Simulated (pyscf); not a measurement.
## CH₂FO₃Si (SMILES O[Si]1(O)O[C]1F), doublet

Gas-phase minimum from PySCF at ωB97X-D3(BJ)/def2-SVP, one conformer. Other isomers of cyclic CH₂FO₃Si (SMILES O[Si]1(O)O[C]1F) [doublet] were not searched in full and may lie lower. 

```xyz
8

O     -1.6163     0.4469     0.7999
Si    -0.4345    -0.6868     0.7952
O     -0.2949    -1.2621     2.3138
O      0.9950    -0.3847    -0.0743
C      0.2568    -1.4236    -0.6783
F      0.9489    -2.5117    -0.9846
H     -1.7793     0.9195    -0.0242
H     -0.8027    -0.8262     3.0071
```
Charge 0, spin multiplicity 2.

Bond lengths (Å): O1–Si2 1.638, O1–H7 0.964, Si2–O3 1.630, Si2–O4 1.700, Si2–C5 1.787, O3–H8 0.964, O4–C5 1.410, C5–F6 1.325. Angles (°): Si2–O1–H7 117.3, O1–Si2–O3 107.7, O1–Si2–O4 119.0, O1–Si2–C5 124.6, O3–Si2–O4 117.9, O3–Si2–C5 126.1, O4–Si2–C5 47.6, Si2–O3–H8 117.7, Si2–O4–C5 69.4, Si2–C5–O4 63.0, Si2–C5–F6 137.0, O4–C5–F6 115.5.

Properties at ωB97X-D3(BJ)/def2-SVP:

```yaml
harmonic_wavenumbers_unscaled: 109, 182, 271, 290, 307, 356, 377, 492, 647, 672, 794, 818, 975, 1018, 1129, 1362, 3924, 3930 cm⁻¹
zero_point_energy: 25.2 kcal/mol
rotational_symmetry_number: 1
Entropy of this conformer at 298 K and 1 atm, rigid rotor and harmonic oscillator, modes under 100 cm⁻¹ raised to 100: 346.2 J/(mol K)
dipole_moment: 3.77 D
Spin expectation value S2: 0.754
```

Single-point totals, which compare only within one level:

```
level                   total energy (hartree)
----------------------  ----------------------
ωB97X-D3(BJ)/def2-TZVP              -654.58932
PBE/def2-TZVP                       -654.00398
r²SCAN/def2-TZVP                    -654.33304
B3LYP-D3(BJ)/def2-TZVP              -654.54701
PBE0-D3(BJ)/def2-TZVP               -654.02697
M06-2X/def2-TZVP                    -654.37326
ωB97M-D3(BJ)/def2-TZVP              -654.64187
```

Soft torsions are taken as harmonic, which can shift the entropy by several J/(mol K).
